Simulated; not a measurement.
Values are calculated unless marked as measured or tabulated.
Species: the fluorine ion F2+. Configuration: [He] 2s2 2p3. Code: a radial shooting solver on a logarithmic mesh with Libxc functionals. Model: Dirac Kohn-Sham, PBEsol, spin-unpolarised, spherical densities, finite nucleus; open shells fill j = l - 1/2 first; Fermi nuclear charge, rms radius 2.8976 fm.

Normalised radial functions P(r) = r R(r) (large component), r in bohr:

r         2p3/2
0.01134  0.0031
0.01385  0.0045
0.01706  0.0068
0.02083  0.0099
0.02545  0.0145
0.03133  0.0214
0.03827  0.0310
0.04674  0.0445
0.05755  0.0644
0.07029  0.0910
0.08585  0.1271
0.1057   0.1775
0.1291   0.2407
0.159    0.3241
0.1942   0.4218
0.2371   0.5350
0.292    0.6636
0.3566   0.7882
0.4356   0.9001
0.5363   0.9834
0.655    1.0127
0.8      0.9789
0.985    0.8747
1.203    0.7202
1.481    0.5293
1.809    0.3492
2.21     0.2006
2.721    0.0942
3.323    0.0368

2p3/2: eigenvalue -48.833 eV, 0 radial nodes, <r> = 0.897 bohr, 90 % of the charge inside 1.50 bohr.

The run behind this took 0.04 s on one thread (processor not recorded).
